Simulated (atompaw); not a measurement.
ruthenium: PAW (atompaw) pseudisation with PBEsol, scalar-relativistic reference atom.

- Element: ruthenium (Ru)
- Generator: atompaw 4.2.0.5
- Type: PAW
- Functional: PBEsol
- Relativity: scalar-relativistic
- Frozen core: [Kr]
- Valence charge: 8
- Reference configuration: 4d7 5s1 5p0
- Partial waves: 5s (bound): rc 3.00 bohr; 5s channel at 1 Ry: rc 2.50 bohr; 5p (bound, empty): rc 3.00 bohr; 5p channel at 2.4 Ry: rc 3.00 bohr; 4d (bound): rc 3.00 bohr; 4d channel at 0.4 Ry: rc 1.90 bohr
- Local potential: bessel scheme, radius 2.45 bohr
- Core correction: smooth core density matched at 2.60 bohr
- Augmentation charge: besselshape compensation charge, radius 2.40 bohr; PAW radius 3.00 bohr; waves and projectors: custom rrkj vanderbiltortho

Calculated quality:

| Item | Value |
| --- | --- |
| Cutoffs needed | 10 Ry and 15 Ry (the cutoffs (Ry, on a coarse ladder) from which the occupation-weighted sum of valence levels, in a spherical-Bessel basis at the reference potential, stays within 10 and 1 mRy of its value at 400 Ry) |
| Ghost test | no extra level below or beside the all-electron valence levels (s, p, d, f tested) (spherical-Bessel basis up to 400 Ry, 20 bohr box) |
| Lowest eigenvalue of the overlap operator | 0.37 (d channel) |
| Overlap eigenvalues printed by atompaw (projector basis) | 0.00191, 0.0355, 0.866, 14.4, 46, 8.47e+03 |
| Share of each valence orbital outside the PAW sphere | 5s 55 %, 5p 85 %, 4d 8 % |

Generation and tests took about 3.4 s on one core of a shared server CPU.
